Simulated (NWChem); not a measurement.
```json
[
 {"": "A", "SMILES": "OB1C=NCO1", "formula": "C2H4BNO2", "geometry optimised at": "PBE-D3(BJ)/def2-SVP"},
 {"": "B", "SMILES": "C=C[Si@@H](C)F", "formula": "C3H7FSi", "geometry optimised at": "PBE0/def2-SVP"},
 {"": "C", "SMILES": "C#C[Si@H](C)F", "formula": "C3H5FSi", "geometry optimised at": "PBE0/def2-SVP"},
 {"": "D", "SMILES": "C#C[Si](F)(F)Cl", "formula": "C2HClF2Si", "geometry optimised at": "PBE0/def2-SVP"}
]
```

**Question.** Rank by dipole moment, lowest first, as NWChem gives it at Hartree-Fock/6-31G*. Flexible species stand in one conformer each, which need not be the lowest.

**Answer.** A (1.44 D), B (1.87 D), C (2.16 D), D (3.00 D)
